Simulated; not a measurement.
Results of a calculation; reference values are marked as such.
Problem. Successive ionisation energies (eV) of one element, from differences of total energies of ions in their ground configurations, starting at charge 0: 9.531, 17.204, 28.019, 37.607, 49.191, 61.354, 73.981, 134.14, 157.31, 181.30, 206.05, 231.52, 257.67, 284.45, 318.59, 347.08. Level of theory: scalar-relativistic Kohn-Sham, PBEsol, spin-polarised, spherical densities, finite nucleus; open shells are filled with parallel spins first (spin-orbit coupling, left out, can overturn this in heavy ions); Fermi nuclear charge, rms radius 5.97 fm (estimated from 0.836 A^(1/3) + 0.57 fm) (a radial shooting solver on a logarithmic mesh with Libxc functionals). Which element is it?

Solution. Bohrium (Z = 107). The first species listed is Bh in [Rn] 5f14 6d5 7s2, the last Bh15+ in [Rn] 5f6.

Time and hardware: 17 timed runs behind this took 0.33 to 0.4 s of wall time each (median 0.35 s), on one thread (processor not recorded).
